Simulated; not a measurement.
Consider the redistribution: `C#C[SiH](O)F` + `C[O][Al]([F])[SH]` → `C#C[SiH](F)OC` + `[OH][Al]([F])[SH]`.

Computed with an electronic-structure code on PBE0-D4/def2-TZVP structures; ΔE is electronic, products minus reactants. CBS: MP2 limit from def2 TZ/QZ plus the TZ coupled-cluster correction, frozen cores. This one scheme is used for every species. DFT in def2-TZVPP. B3LYP here is the variant with VWN-RPA as its local correlation; programs differ in this. Each species was taken in one conformer, which may not be the lowest.

Task: Is it downhill or uphill in electronic energy at CCSD(T)/CBS, and by how much? (Best estimate.)

Result: the program gave: Downhill: ΔE = -0.05 eV.

Task: What do these levels give: PBE-D4, r2SCAN-D4, PBE0-D4, B3LYP-D4, ωB97X-V, ωB97M-V, B2PLYP, PBE0, MP2/def2-TZVPP, SCS-MP2/def2-TZVPP, MP2/CBS(def2), CCSD/CBS(def2)? (An estimate is asked.)

Result: Computed: PBE-D4 -0.04, r2SCAN-D4 -0.04, PBE0-D4 -0.03, B3LYP-D4 -0.03, ωB97X-V -0.04, ωB97M-V -0.04, B2PLYP -0.02, PBE0 -0.02, MP2/def2-TZVPP -0.05, SCS-MP2/def2-TZVPP -0.04, MP2/CBS(def2) -0.06, CCSD/CBS(def2) -0.05 eV.

Largest T1 diagnostic among the species: 0.013.

In def2-TZVPP, CCSD(T) changes the Hartree–Fock value by −0.04 eV (the triples alone add −0.01 eV) and MP2 changes it by −0.05 eV.

Wall times of runs on species here (6 to 11 atoms): PBE-D4/def2-TZVPP single point (4 runs), 2.8 to 3.4 s each; PBE0-D4/def2-TZVP vibrational analysis (3 runs), 2.2 to 3.2 min each. They ran on 2 to 4 threads of AMD EPYC 7R13 or Arm Neoverse V1 (where recorded). Some hosts were shared, so the times are rough. The program was a development build.
